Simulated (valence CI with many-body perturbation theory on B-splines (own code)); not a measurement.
The numbers below are computed, except where a source is named.
Hs⁹³⁺: magnetic and hyperfine properties of the levels

Level of theory: configuration interaction combined with many-body perturbation theory (CI+MBPT): five valence electrons over a frozen Dirac-Fock core [Ne], a basis of 9 s, 9 p, 8 d, 6 f, 3 g, 1 h functions for each j, with the one-electron correlation potential Σ1 (screened to all orders), the two-electron term Σ2, the three-electron term Σ3, Breit, model QED; selected single and double excitations, second order for the rest (own B-spline code, finite nucleus).

The last digits are not significant, and no measured levels were compared; by estimate large intervals hold to a few tenths of a per cent, small ones and those within an open d or f shell to about a per cent. Among the levels kept, up to 620 cm⁻¹ of a level comes from second order outside the variational space, and about a tenth of that is noise between levels of different J, which matters for small intervals.

A/g_I is the dipole constant over the nuclear g factor μ/I (μ in nuclear magnetons, uniformly magnetised nucleus), B/Q the quadrupole constant per barn. Both hold the static response of the core; the bare values leave it out. Large factors of s and p1/2 electrons are usually good to 5 to 10 %; those of open d and f shells near neutrality can be off by tens of per cent, and small factors of p3/2, d and f electrons come from cancelling terms and can be off by a factor of two or in sign, in half-filled shells by more. B is blank for J = 1/2, where it vanishes, and for nearly pure S terms. Energies count from the lowest level.

Levels are named by their leading jj configuration (3d3/2^4 stands for four electrons in 3d with j = 3/2), which in mixed levels can hold well under half, so a name can repeat and another be missing. Letters in brackets count levels of one name in rising energy.

```csv
Level,E (× 10³ cm⁻¹),g,A/g_I (MHz),A/g_I bare,B/Q (MHz/b),B/Q bare
(3s^2 3p1/2^2 3p3/2) J=3/2,0.00,1.307,815000,806000,1850000,1830000
(3s^2 3p1/2^2 3d3/2) J=3/2,3041.8,0.765,441000,463000,343000,350000
(3s^2 3p1/2^2 3d5/2) J=5/2,6947.0,1.172,162000,171000,299000,301000
(3s^2 3p1/2 3p3/2^2) J=3/2,19383,1.439,-3220000,-3170000,49000,48500
(3s^2 3p1/2 3p3/2^2) J=5/2,19511,1.166,4870000,4800000,-2270,-2220
(3s^2 3p1/2 3p3/2^2) J=1/2,19725,0.618,2.11e+07,2.08e+07,,
(3s 3p1/2^2 3p3/2^2) J=5/2,22024,1.409,1.02e+07,1.00e+07,166000,164000
(3s^2 3p1/2 3p3/2 3d3/2) J=3/2 [a],22268,1.062,-4720000,-4630000,-304000,-300000
(3s^2 3p1/2 3p3/2 3d3/2) J=5/2 [a],22356,0.956,3650000,3610000,-108000,-102000
(3s^2 3p1/2 3p3/2 3d3/2) J=1/2 [a],22375,0.936,3.06e+07,3.02e+07,,
(3s^2 3p1/2 3p3/2 3d3/2) J=1/2 [b],22444,1.175,1.81e+07,1.78e+07,,
(3s^2 3p1/2 3p3/2 3d3/2) J=3/2 [b],22458,0.948,3000000,2970000,-788000,-783000
(3s^2 3p1/2 3p3/2 3d3/2) J=7/2,22495,0.982,3550000,3510000,2170000,2160000
(3s^2 3p1/2 3p3/2 3d3/2) J=5/2 [b],22957,1.121,-635000,-613000,1930000,1920000
(3s^2 3p1/2 3p3/2 3d3/2) J=1/2 [c],23165,1.666,1.69e+07,1.66e+07,,
(3s^2 3p1/2 3p3/2 3d3/2) J=3/2 [c],23233,1.179,-3520000,-3450000,84000,80300
(3s 3p1/2^2 3p3/2 3d3/2) J=5/2 [a],25022,1.208,8490000,8360000,557000,550000
(3s 3p1/2^2 3p3/2 3d3/2) J=3/2 [a],25042,1.173,2030000,2010000,101000,95400
(3s 3p1/2^2 3p3/2 3d3/2) J=1/2 [a],25090,2.204,2.53e+07,2.49e+07,,
(3s 3p1/2^2 3p3/2 3d3/2) J=7/2,25173,1.181,7770000,7660000,2160000,2150000
(3s 3p1/2^2 3p3/2 3d3/2) J=3/2 [b],25358,1.011,5560000,5490000,-865000,-856000
(3s^2 3p1/2 3d3/2^2) J=5/2,25363,0.786,795000,809000,586000,584000
(3s 3p1/2^2 3p3/2 3d3/2) J=1/2 [b],25529,0.532,1.05e+07,1.03e+07,,
(3s 3p1/2^2 3p3/2 3d3/2) J=5/2 [b],25733,0.865,-638000,-605000,815000,814000
(3s^2 3p1/2 3p3/2 3d5/2) J=7/2 [a],26083,1.286,-1880000,-1840000,1980000,1970000
(3s^2 3p1/2 3p3/2 3d5/2) J=9/2,26230,1.155,2710000,2680000,2140000,2120000
(3s^2 3p1/2 3d3/2^2) J=1/2,26246,0.618,1.99e+07,1.96e+07,,
(3s^2 3p1/2 3p3/2 3d5/2) J=3/2 [a],26267,1.296,-3910000,-3840000,-747000,-739000
(3s^2 3p1/2 3p3/2 3d5/2) J=5/2 [a],26313,1.080,4000000,3950000,-1330000,-1310000
(3s^2 3p1/2 3d3/2^2) J=3/2,26335,0.805,-3410000,-3330000,-180000,-178000
(3s^2 3p1/2 3p3/2 3d5/2) J=5/2 [b],26501,1.282,-2120000,-2080000,-92800,-89900
(3s^2 3p1/2 3p3/2 3d5/2) J=7/2 [b],26558,1.120,3300000,3260000,-196000,-191000
(3s^2 3p1/2 3p3/2 3d5/2) J=3/2 [b],26681,0.922,6740000,6660000,182000,182000
(3s^2 3p1/2 3p3/2 3d5/2) J=1/2,26707,1.213,-7100000,-6980000,,
(3s 3p1/2^2 3d3/2^2) J=3/2,28160,0.501,-9630000,-9440000,3410,3770
(3s 3p1/2^2 3d3/2^2) J=5/2,28300,1.015,1.05e+07,1.03e+07,-316,-473
(3s 3p1/2^2 3d3/2^2) J=1/2,28595,2.051,5.07e+07,4.99e+07,,
(3s 3p1/2^2 3p3/2 3d5/2) J=9/2,28716,1.306,6010000,5920000,2130000,2110000
(3s 3p1/2^2 3p3/2 3d5/2) J=5/2,28960,1.334,9480000,9330000,-1040000,-1030000
(3s 3p1/2^2 3p3/2 3d5/2) J=7/2 [a],29049,1.253,3960000,3910000,815000,811000
```

The calculation behind this took 2.8 min of wall time on one thread of Arm Neoverse V1. The host was shared, so the time is rough.
